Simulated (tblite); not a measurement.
Record of a relaxation.

Compound: C₃H₇F₃SeSi.
SMILES with atom numbers: `[CH3:1][C:2]([F:3])([F:4])[CH2:5][Se:6][SiH2:7][F:8]` (hydrogens: H9, H10, H11 on C1; H12, H13 on C5; H14, H15 on Si7)

Computed with GFN2-xTB (tblite), gas phase: L-BFGS steps from a force-field or distance-geometry start until the largest atomic force falls under 0.01 eV/Å. 11 of its 135 geometries are shown.

Step 0: E = -793.9492 eV, largest atomic force 2.013 eV/Å
```
atom  x, y, z in Å  |  force x, y, z in eV/Å
C1     -2.304   -0.483    0.467   -1.339  -1.138   0.981
C2     -1.039   -0.227   -0.296    0.227   0.851   0.226
F3     -1.309   -0.081   -1.646    0.368  -0.634   0.717
F4     -0.132   -1.252   -0.104   -0.643   0.043  -0.604
C5     -0.327    1.047    0.149    0.196  -0.198   0.003
Se6     1.274    1.123   -0.983    0.683   0.529  -0.316
Si7     2.905   -0.168    0.002    0.260   0.514   0.848
F8      4.072    0.884    0.613   -1.182  -1.251  -0.689
H9     -2.254   -1.521    0.911   -0.239   0.912  -0.697
H10    -3.217   -0.378   -0.168    0.871  -0.255   0.362
H11    -2.450    0.179    1.337    0.310  -0.044  -0.493
H12    -0.970    1.912   -0.083    0.394  -0.242   0.248
H13     0.007    0.998    1.201   -0.440   0.075  -0.424
H14     3.392   -1.082   -1.027    0.220   0.337   0.123
H15     2.351   -0.941    1.141    0.313   0.501  -0.283
```

Step 13: E = -794.3664 eV, largest atomic force 0.117 eV/Å
```
atom  x, y, z in Å  |  force x, y, z in eV/Å
C1     -2.322   -0.496    0.505   -0.032  -0.010   0.065
C2     -1.037   -0.232   -0.272    0.065  -0.021  -0.068
F3     -1.310   -0.175   -1.605   -0.006  -0.010  -0.081
F4     -0.198   -1.309   -0.152    0.050  -0.099   0.036
C5     -0.281    1.020    0.125    0.043   0.036   0.009
Se6     1.349    1.278   -0.963    0.032   0.002  -0.058
Si7     2.821   -0.175   -0.008    0.037   0.090   0.046
F8      4.011    0.750    0.555    0.032  -0.027   0.013
H9     -2.303   -1.512    0.894   -0.045   0.021  -0.073
H10    -3.171   -0.381   -0.164    0.020  -0.033   0.028
H11    -2.432    0.191    1.337    0.030   0.078   0.046
H12    -0.899    1.894   -0.073   -0.073   0.006   0.042
H13     0.001    0.984    1.176   -0.036  -0.031   0.056
H14     3.457   -0.995   -1.019   -0.044  -0.036  -0.026
H15     2.310   -0.834    1.179   -0.073   0.035  -0.036
```

Step 27: E = -794.3856 eV, largest atomic force 0.064 eV/Å
```
atom  x, y, z in Å  |  force x, y, z in eV/Å
C1     -2.303   -0.485    0.503    0.018   0.007  -0.010
C2     -1.012   -0.265   -0.284    0.026   0.030   0.025
F3     -1.276   -0.228   -1.621    0.023  -0.007   0.038
F4     -0.186   -1.351   -0.136    0.002   0.031   0.000
C5     -0.271    0.997    0.125    0.047   0.007  -0.038
Se6     1.350    1.341   -0.963   -0.035  -0.008   0.035
Si7     2.807   -0.130   -0.014   -0.027   0.009  -0.012
F8      4.052    0.704    0.568   -0.005   0.032  -0.013
H9     -2.327   -1.505    0.881   -0.022  -0.002  -0.033
H10    -3.154   -0.332   -0.156    0.004  -0.002   0.006
H11    -2.369    0.206    1.338   -0.003  -0.022   0.003
H12    -0.923    1.856   -0.040    0.005  -0.031   0.026
H13     0.011    0.933    1.177   -0.005   0.006  -0.052
H14     3.389   -0.995   -1.017   -0.008  -0.037  -0.037
H15     2.207   -0.739    1.154   -0.020  -0.012   0.060
```

Step 40: E = -794.4001 eV, largest atomic force 0.125 eV/Å
```
atom  x, y, z in Å  |  force x, y, z in eV/Å
C1     -2.268   -0.495    0.470   -0.075  -0.005   0.054
C2     -0.955   -0.277   -0.264   -0.006  -0.022  -0.001
F3     -1.169   -0.308   -1.608    0.051   0.112  -0.023
F4     -0.118   -1.343   -0.049    0.063  -0.017   0.065
C5     -0.254    1.008    0.141    0.011  -0.009  -0.058
Se6     1.329    1.392   -0.974   -0.044   0.032   0.029
Si7     2.723   -0.120   -0.012    0.035   0.006   0.003
F8      4.012    0.719    0.453    0.025  -0.081  -0.022
H9     -2.378   -1.546    0.725   -0.030  -0.016  -0.050
H10    -3.086   -0.195   -0.178   -0.040  -0.004  -0.012
H11    -2.299    0.099    1.376   -0.012  -0.002   0.101
H12    -0.938    1.849    0.024   -0.016  -0.023  -0.045
H13     0.067    0.937    1.182   -0.061  -0.013  -0.048
H14     3.182   -1.082   -0.994    0.027  -0.009   0.043
H15     2.147   -0.629    1.222    0.071   0.051  -0.035
```

Step 54: E = -794.4755 eV, largest atomic force 0.094 eV/Å
```
atom  x, y, z in Å  |  force x, y, z in eV/Å
C1     -2.270   -0.544    0.400    0.027  -0.011   0.022
C2     -0.891   -0.280   -0.186   -0.009  -0.029   0.012
F3     -0.949   -0.399   -1.543   -0.008  -0.009   0.016
F4     -0.028   -1.276    0.200   -0.037  -0.050   0.014
C5     -0.285    1.065    0.181   -0.076  -0.021  -0.023
Se6     1.304    1.480   -0.922    0.006  -0.031   0.064
Si7     2.678   -0.104   -0.031   -0.010   0.020   0.087
F8      4.123    0.587    0.075    0.018   0.003  -0.049
H9     -2.541   -1.586    0.237    0.047   0.021  -0.055
H10    -2.998    0.091   -0.098    0.028   0.020   0.026
H11    -2.274   -0.348    1.468    0.037   0.044  -0.005
H12    -1.019    1.847   -0.009    0.007   0.065  -0.046
H13    -0.004    1.081    1.236   -0.021  -0.065  -0.065
H14     2.884   -1.289   -0.840   -0.060   0.054  -0.032
H15     2.265   -0.313    1.345    0.051  -0.010   0.036
```

Step 67: E = -794.5012 eV, largest atomic force 0.097 eV/Å
```
atom  x, y, z in Å  |  force x, y, z in eV/Å
C1     -2.268   -0.556    0.367   -0.006  -0.039   0.002
C2     -0.873   -0.290   -0.170   -0.008  -0.008  -0.011
F3     -0.860   -0.470   -1.520    0.000   0.001  -0.010
F4     -0.017   -1.255    0.306   -0.010  -0.013  -0.006
C5     -0.314    1.077    0.176   -0.006   0.004   0.004
Se6     1.316    1.517   -0.852   -0.004   0.019   0.033
Si7     2.668   -0.089    0.016    0.065  -0.021  -0.069
F8      4.150    0.511   -0.135   -0.028   0.000   0.002
H9     -2.595   -1.537    0.026    0.001   0.013  -0.002
H10    -2.958    0.199    0.001    0.024  -0.009  -0.012
H11    -2.253   -0.547    1.452    0.017   0.035   0.015
H12    -1.045    1.847   -0.070   -0.011   0.000  -0.002
H13    -0.084    1.111    1.242   -0.011   0.016  -0.003
H14     2.688   -1.308   -0.770   -0.027   0.013   0.035
H15     2.441   -0.202    1.445    0.002  -0.011   0.022
```

Step 80: E = -794.5042 eV, largest atomic force 0.026 eV/Å
```
atom  x, y, z in Å  |  force x, y, z in eV/Å
C1     -2.265   -0.556    0.368   -0.005   0.008  -0.015
C2     -0.872   -0.292   -0.177   -0.010   0.000  -0.004
F3     -0.869   -0.462   -1.529    0.021  -0.005   0.015
F4     -0.017   -1.262    0.289    0.014   0.016  -0.013
C5     -0.324    1.077    0.177   -0.010   0.000   0.000
Se6     1.328    1.537   -0.805   -0.010  -0.002   0.003
Si7     2.680   -0.093    0.021   -0.019  -0.014   0.008
F8      4.154    0.512   -0.165    0.017  -0.006  -0.005
H9     -2.589   -1.543    0.047   -0.007  -0.017   0.004
H10    -2.954    0.190   -0.017    0.000  -0.016   0.006
H11    -2.247   -0.519    1.453    0.002   0.014  -0.003
H12    -1.056    1.838   -0.094    0.003   0.015  -0.005
H13    -0.127    1.122    1.248    0.009  -0.006   0.017
H14     2.665   -1.314   -0.757   -0.005   0.004  -0.007
H15     2.489   -0.224    1.455    0.000   0.007   0.000
```

Step 94: E = -794.5056 eV, largest atomic force 0.036 eV/Å
```
atom  x, y, z in Å  |  force x, y, z in eV/Å
C1     -2.261   -0.561    0.362    0.022  -0.013   0.014
C2     -0.870   -0.286   -0.180    0.020   0.008   0.000
F3     -0.858   -0.452   -1.531    0.004  -0.001  -0.022
F4     -0.006   -1.249    0.286   -0.008   0.005   0.006
C5     -0.330    1.085    0.183    0.004  -0.003   0.012
Se6     1.330    1.548   -0.787   -0.004  -0.012   0.017
Si7     2.673   -0.100    0.022   -0.015   0.021  -0.013
F8      4.152    0.487   -0.179    0.005  -0.003  -0.005
H9     -2.565   -1.567    0.081    0.011   0.009  -0.015
H10    -2.961    0.157   -0.053   -0.012  -0.007   0.007
H11    -2.245   -0.483    1.445   -0.032   0.015   0.008
H12    -1.059    1.850   -0.085    0.006  -0.020  -0.005
H13    -0.139    1.120    1.256    0.010   0.008  -0.005
H14     2.636   -1.315   -0.766   -0.004  -0.002   0.002
H15     2.500   -0.227    1.459   -0.006  -0.005  -0.001
```

Step 107: E = -794.5067 eV, largest atomic force 0.013 eV/Å
```
atom  x, y, z in Å  |  force x, y, z in eV/Å
C1     -2.253   -0.567    0.354   -0.010   0.005   0.000
C2     -0.857   -0.280   -0.169   -0.009  -0.002   0.000
F3     -0.827   -0.446   -1.521    0.003  -0.012   0.004
F4      0.005   -1.238    0.308    0.000   0.006   0.008
C5     -0.329    1.095    0.197    0.000  -0.001   0.002
Se6     1.329    1.567   -0.770   -0.002   0.008   0.002
Si7     2.658   -0.101    0.017    0.006  -0.001   0.001
F8      4.145    0.455   -0.216   -0.006   0.003   0.002
H9     -2.532   -1.583    0.083    0.001   0.005  -0.004
H10    -2.959    0.129   -0.089    0.003  -0.003  -0.007
H11    -2.267   -0.468    1.435    0.004   0.003   0.001
H12    -1.065    1.851   -0.075    0.002   0.001  -0.004
H13    -0.139    1.135    1.269    0.000  -0.006   0.008
H14     2.582   -1.319   -0.764    0.005  -0.005  -0.009
H15     2.503   -0.222    1.456    0.004  -0.001  -0.005
```

Step 121: E = -794.5094 eV, largest atomic force 0.043 eV/Å
```
atom  x, y, z in Å  |  force x, y, z in eV/Å
C1     -2.252   -0.567    0.301   -0.002  -0.009  -0.004
C2     -0.817   -0.276   -0.100   -0.007  -0.013   0.018
F3     -0.647   -0.514   -1.430   -0.032   0.006   0.019
F4      0.008   -1.192    0.510   -0.001   0.010   0.006
C5     -0.348    1.123    0.252    0.003  -0.013   0.014
Se6     1.327    1.630   -0.665   -0.002   0.007  -0.011
Si7     2.632   -0.120   -0.029    0.031   0.026  -0.014
F8      4.106    0.413   -0.375    0.006  -0.015   0.002
H9     -2.477   -1.605    0.069   -0.026  -0.013  -0.011
H10    -2.927    0.081   -0.250    0.006   0.001  -0.020
H11    -2.376   -0.405    1.368    0.015   0.007  -0.007
H12    -1.095    1.856   -0.054    0.003  -0.020  -0.009
H13    -0.202    1.181    1.332    0.020   0.017   0.000
H14     2.462   -1.316   -0.828   -0.011   0.015  -0.024
H15     2.601   -0.280    1.412   -0.003  -0.007   0.041
```

Step 134: E = -794.5115 eV, largest atomic force 0.008 eV/Å
```
atom  x, y, z in Å  |  force x, y, z in eV/Å
C1     -2.257   -0.565    0.288   -0.001   0.002   0.000
C2     -0.809   -0.286   -0.071   -0.004   0.001   0.000
F3     -0.606   -0.546   -1.393    0.003   0.000   0.007
F4     -0.002   -1.192    0.576    0.000   0.003  -0.004
C5     -0.347    1.119    0.270    0.002   0.000  -0.004
Se6     1.323    1.645   -0.650    0.004   0.000   0.000
Si7     2.634   -0.113   -0.045    0.001  -0.005   0.004
F8      4.113    0.406   -0.389    0.002   0.005  -0.002
H9     -2.481   -1.609    0.079   -0.001   0.002   0.000
H10    -2.907    0.068   -0.310    0.003  -0.002   0.000
H11    -2.418   -0.366    1.343   -0.002   0.000   0.001
H12    -1.100    1.842   -0.045   -0.004  -0.001   0.001
H13    -0.199    1.192    1.348    0.000  -0.005   0.001
H14     2.437   -1.279   -0.881   -0.001  -0.004  -0.003
H15     2.613   -0.307    1.394   -0.002   0.004   0.000
```

Problem. Summarise the path.

Solution. The energy falls by 12.97 kcal/mol from step 0 to step 134; nine tenths of that is first reached at step 51. It rises by more than 0.2 meV at steps 46 and 52. The largest force goes from 2.013 to 0.008 eV/Å. Among the bonds Si7–F8 changes most, from 1.686 to 1.604 Å; the atoms move by 0.638 Å rms after alignment.

Problem. Follow the three bonds and two angles with the largest change from start to end.

Solution. 
```json
{"step": "0", "E above end (kcal/mol)": "12.97", "largest force (eV/Å)": "2.013", "Si7–F8 (Å)": "1.686", "C1–H9 (Å)": "1.130", "Si7–H15 (Å)": "1.485", "F8–Si7–H14 (°)": "114.5", "C2–C5–Se6 (°)": "104.2"}
{"step": "6", "E above end (kcal/mol)": "3.97", "largest force (eV/Å)": "0.291", "Si7–F8 (Å)": "1.612", "C1–H9 (Å)": "1.094", "Si7–H15 (Å)": "1.449", "F8–Si7–H14 (°)": "106.7", "C2–C5–Se6 (°)": "109.6"}
{"step": "12", "E above end (kcal/mol)": "3.41", "largest force (eV/Å)": "0.121", "Si7–F8 (Å)": "1.609", "C1–H9 (Å)": "1.087", "Si7–H15 (Å)": "1.450", "F8–Si7–H14 (°)": "104.4", "C2–C5–Se6 (°)": "111.6"}
{"step": "17", "E above end (kcal/mol)": "3.12", "largest force (eV/Å)": "0.155", "Si7–F8 (Å)": "1.606", "C1–H9 (Å)": "1.088", "Si7–H15 (Å)": "1.451", "F8–Si7–H14 (°)": "104.1", "C2–C5–Se6 (°)": "112.9"}
{"step": "23", "E above end (kcal/mol)": "2.94", "largest force (eV/Å)": "0.056", "Si7–F8 (Å)": "1.609", "C1–H9 (Å)": "1.087", "Si7–H15 (Å)": "1.451", "F8–Si7–H14 (°)": "104.2", "C2–C5–Se6 (°)": "113.5"}
{"step": "29", "E above end (kcal/mol)": "2.85", "largest force (eV/Å)": "0.115", "Si7–F8 (Å)": "1.608", "C1–H9 (Å)": "1.087", "Si7–H15 (Å)": "1.447", "F8–Si7–H14 (°)": "104.9", "C2–C5–Se6 (°)": "113.2"}
{"step": "35", "E above end (kcal/mol)": "2.73", "largest force (eV/Å)": "0.079", "Si7–F8 (Å)": "1.606", "C1–H9 (Å)": "1.087", "Si7–H15 (Å)": "1.450", "F8–Si7–H14 (°)": "105.9", "C2–C5–Se6 (°)": "113.4"}
{"step": "41", "E above end (kcal/mol)": "2.51", "largest force (eV/Å)": "0.150", "Si7–F8 (Å)": "1.607", "C1–H9 (Å)": "1.087", "Si7–H15 (Å)": "1.456", "F8–Si7–H14 (°)": "106.7", "C2–C5–Se6 (°)": "112.4"}
{"step": "47", "E above end (kcal/mol)": "1.88", "largest force (eV/Å)": "0.149", "Si7–F8 (Å)": "1.605", "C1–H9 (Å)": "1.089", "Si7–H15 (Å)": "1.450", "F8–Si7–H14 (°)": "105.5", "C2–C5–Se6 (°)": "112.6"}
{"step": "52", "E above end (kcal/mol)": "1.25", "largest force (eV/Å)": "0.577", "Si7–F8 (Å)": "1.616", "C1–H9 (Å)": "1.106", "Si7–H15 (Å)": "1.465", "F8–Si7–H14 (°)": "105.3", "C2–C5–Se6 (°)": "111.5"}
{"step": "58", "E above end (kcal/mol)": "0.51", "largest force (eV/Å)": "0.117", "Si7–F8 (Å)": "1.606", "C1–H9 (Å)": "1.088", "Si7–H15 (Å)": "1.451", "F8–Si7–H14 (°)": "104.2", "C2–C5–Se6 (°)": "111.7"}
{"step": "64", "E above end (kcal/mol)": "0.28", "largest force (eV/Å)": "0.066", "Si7–F8 (Å)": "1.604", "C1–H9 (Å)": "1.088", "Si7–H15 (Å)": "1.453", "F8–Si7–H14 (°)": "104.8", "C2–C5–Se6 (°)": "112.4"}
{"step": "70", "E above end (kcal/mol)": "0.21", "largest force (eV/Å)": "0.046", "Si7–F8 (Å)": "1.603", "C1–H9 (Å)": "1.087", "Si7–H15 (Å)": "1.453", "F8–Si7–H14 (°)": "105.1", "C2–C5–Se6 (°)": "113.0"}
{"step": "76", "E above end (kcal/mol)": "0.19", "largest force (eV/Å)": "0.033", "Si7–F8 (Å)": "1.605", "C1–H9 (Å)": "1.088", "Si7–H15 (Å)": "1.451", "F8–Si7–H14 (°)": "105.6", "C2–C5–Se6 (°)": "113.4"}
{"step": "82", "E above end (kcal/mol)": "0.16", "largest force (eV/Å)": "0.021", "Si7–F8 (Å)": "1.605", "C1–H9 (Å)": "1.087", "Si7–H15 (Å)": "1.453", "F8–Si7–H14 (°)": "105.4", "C2–C5–Se6 (°)": "113.2"}
{"step": "87", "E above end (kcal/mol)": "0.15", "largest force (eV/Å)": "0.021", "Si7–F8 (Å)": "1.604", "C1–H9 (Å)": "1.088", "Si7–H15 (Å)": "1.453", "F8–Si7–H14 (°)": "105.1", "C2–C5–Se6 (°)": "113.3"}
{"step": "93", "E above end (kcal/mol)": "0.14", "largest force (eV/Å)": "0.033", "Si7–F8 (Å)": "1.605", "C1–H9 (Å)": "1.088", "Si7–H15 (Å)": "1.453", "F8–Si7–H14 (°)": "105.1", "C2–C5–Se6 (°)": "113.1"}
{"step": "99", "E above end (kcal/mol)": "0.12", "largest force (eV/Å)": "0.018", "Si7–F8 (Å)": "1.605", "C1–H9 (Å)": "1.088", "Si7–H15 (Å)": "1.453", "F8–Si7–H14 (°)": "105.3", "C2–C5–Se6 (°)": "113.2"}
{"step": "105", "E above end (kcal/mol)": "0.11", "largest force (eV/Å)": "0.015", "Si7–F8 (Å)": "1.604", "C1–H9 (Å)": "1.088", "Si7–H15 (Å)": "1.453", "F8–Si7–H14 (°)": "105.2", "C2–C5–Se6 (°)": "113.1"}
{"step": "111", "E above end (kcal/mol)": "0.11", "largest force (eV/Å)": "0.026", "Si7–F8 (Å)": "1.604", "C1–H9 (Å)": "1.087", "Si7–H15 (Å)": "1.453", "F8–Si7–H14 (°)": "105.1", "C2–C5–Se6 (°)": "112.9"}
{"step": "117", "E above end (kcal/mol)": "0.08", "largest force (eV/Å)": "0.029", "Si7–F8 (Å)": "1.604", "C1–H9 (Å)": "1.088", "Si7–H15 (Å)": "1.452", "F8–Si7–H14 (°)": "105.2", "C2–C5–Se6 (°)": "113.0"}
{"step": "122", "E above end (kcal/mol)": "0.04", "largest force (eV/Å)": "0.052", "Si7–F8 (Å)": "1.604", "C1–H9 (Å)": "1.087", "Si7–H15 (Å)": "1.452", "F8–Si7–H14 (°)": "105.1", "C2–C5–Se6 (°)": "113.2"}
{"step": "128", "E above end (kcal/mol)": "0.01", "largest force (eV/Å)": "0.022", "Si7–F8 (Å)": "1.605", "C1–H9 (Å)": "1.088", "Si7–H15 (Å)": "1.452", "F8–Si7–H14 (°)": "105.1", "C2–C5–Se6 (°)": "113.4"}
{"step": "134", "E above end (kcal/mol)": "0.00", "largest force (eV/Å)": "0.008", "Si7–F8 (Å)": "1.604", "C1–H9 (Å)": "1.088", "Si7–H15 (Å)": "1.452", "F8–Si7–H14 (°)": "105.2", "C2–C5–Se6 (°)": "113.5"}
```

The cost below is that of the whole relaxation. Time: 0.95 s wall. Hardware: one thread, Arm Neoverse V1 (aarch64), on a shared host.
